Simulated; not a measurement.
Species: U29+. Configuration: [Kr] 4d10 4f14 5s1.75 5p1 6p0.25 (fractional occupations, a model configuration). Calculated with a radial shooting solver on a logarithmic mesh with Libxc functionals: Dirac Kohn-Sham, BLYP, spin-unpolarised, spherical densities, finite nucleus; open shells are shared between the two j in proportion to 2j + 1; Fermi nuclear charge, rms radius 5.8571 fm.

X-ray form factor f0, the Fourier transform of the density (f0(0) = 63):

sin(theta)/lambda (1/angstrom)  f0 (electrons)
0.05                                    62.883
0.1                                     62.536
0.15                                    61.965
0.2                                     61.185
0.25                                    60.212
0.3                                     59.065
0.4                                     56.339
0.5                                     53.185
0.6                                     49.772
0.8                                     42.739
1                                       36.130
1.25                                    29.192
1.5                                     23.944
2                                       17.583

The calculation behind this needed 0.19 s on one thread (processor not recorded).
